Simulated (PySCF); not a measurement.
17O chemical shifts

[PySCF 2.14: PBE0-D3(BJ)/def2-SVP structure; NMR shieldings at PBE0/pcSseg-1/GIAO; one averaged value for each set of equivalent atoms; no relativistic terms; single conformer; in vacuum]

Shieldings were converted by a linear fit to measured shifts: 17O (scatter 13.5 ppm rms, 14.3 ppm with the 1 outlier that the fit left out vs liquid water, solution or neat liquid). A few per cent of atoms miss by over 2 rms, more outside the fitted compound classes.

Q: Give the 17O shifts of `C#CC(=O)OC`, `O=C1C=CCO1`, `OCB(O)O`, `Oc1ccco1`.

A: 
| compound | environment | δ (ppm) |
| --- | --- | --- |
| [CH:1]#[C:2][C:3](=[O:4])[O:5][CH3:6] | O4: ester carbonyl oxygen | 375.0 |
| [CH:1]#[C:2][C:3](=[O:4])[O:5][CH3:6] | O5: ester alkoxy oxygen | 143.8 |
| [O:1]=[C:2]1[CH:3]=[CH:4][CH2:5][O:6]1 | O1: ester carbonyl oxygen | 340.2 |
| [O:1]=[C:2]1[CH:3]=[CH:4][CH2:5][O:6]1 | O6: ester alkoxy oxygen | 155.7 |
| [OH:1][CH2:2][B:3]([OH:4])[OH:5] | O4/5: oxygen bonded to B, H (×2) | 78.1 |
| [OH:1][CH2:2][B:3]([OH:4])[OH:5] | O1: alcohol oxygen | -26.7 |
| [OH:1][c:2]1[cH:3][cH:4][cH:5][o:6]1 | O6: aromatic ring oxygen | 215.7 |
| [OH:1][c:2]1[cH:3][cH:4][cH:5][o:6]1 | O1: phenol-type oxygen | 60.5 |

Cost: 4 timed runs behind this (PBE0/pcSseg-1 NMR shielding; inputs of 10 atoms) took 4.3 to 8.9 s of wall time each, on one thread (processor not recorded).
